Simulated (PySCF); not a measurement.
Computed properties of C2HCl2, SMILES C(=[C]Cl)Cl

C2HCl2, SMILES ClC=[C]Cl (connectivity only; charge and spin as stated), charge +1, multiplicity 1. Geometry: PBE0-D3(BJ)/def2-SVP. The multiplicity is an assumed one; other spin states were not compared. The isomer is the one that the SMILES or the coordinates give; other isomers of the formula were not compared. Other conformers were not sampled. All values are computed for the isolated molecule unless a solvent is named; none is compared with measurement here.

**Structure.** The optimised structure has Cs symmetry. All 9 harmonic modes at PBE0-D3(BJ)/def2-SVP (PySCF) are real, so it is a minimum. With heavy atoms numbered as in [Cl:1][C:2]=[CH:3][Cl:4], the shortest bond between them is C2–C3 at 1.299 Å and the longest C3–Cl4 at 1.690 Å.

**Vibrations.** The strongest infrared lines (harmonic, unscaled, degenerate partners summed) lie at 3095 cm⁻¹ (156 km/mol, H 92 %), 1880 cm⁻¹ (101 km/mol, C 97 %), 937 cm⁻¹ (90 km/mol, C 51 %, Cl 25 %, H 24 %). The softest mode is at 84 cm⁻¹ and the zero-point energy is 13.4 kcal/mol.

**Electronic structure.** B3LYP/def2-TZVPD (PySCF) places the frontier levels at -13.59 and -10.46 eV, a gap of 3.13 eV and a mean polarisability of 49.7 bohr³. PBE/def2-TZVPD (PySCF) at the same geometry gives -12.58 and -11.27 eV, so its gap is 1.82 eV narrower. An orbital gap is neither the optical nor the fundamental gap.

**Excitations.** TDDFT-B3LYP/def2-SVPD (PySCF) has S1 at 1.62 eV (767 nm, f = 0.000, dark); the most intense of the 10 singlets computed lies at 7.25 eV (f = 0.49). T1 (TDA) is at 1.15 eV. TDDFT-PBE/def2-SVPD (PySCF) puts S1 at 1.43 eV.

**NMR.** GIAO shifts at PBE0/pcSseg-2 (PySCF) (non-relativistic, atoms alike by connectivity averaged): ¹³C from 103.1 to 458.8 ppm against TMS; ¹H at 10.7 ppm against TMS. Without spin–orbit terms, shifts of atoms bonded to Cl or Br come out too high.

**Solvation.** SMD-B3LYP/6-31G* (PySCF) gives -57.4 kcal/mol in water, -54.7 kcal/mol in 1-octanol, -55.1 kcal/mol in dichloromethane (1 M in both phases, gas-phase geometry); of these solvents water holds the molecule best.
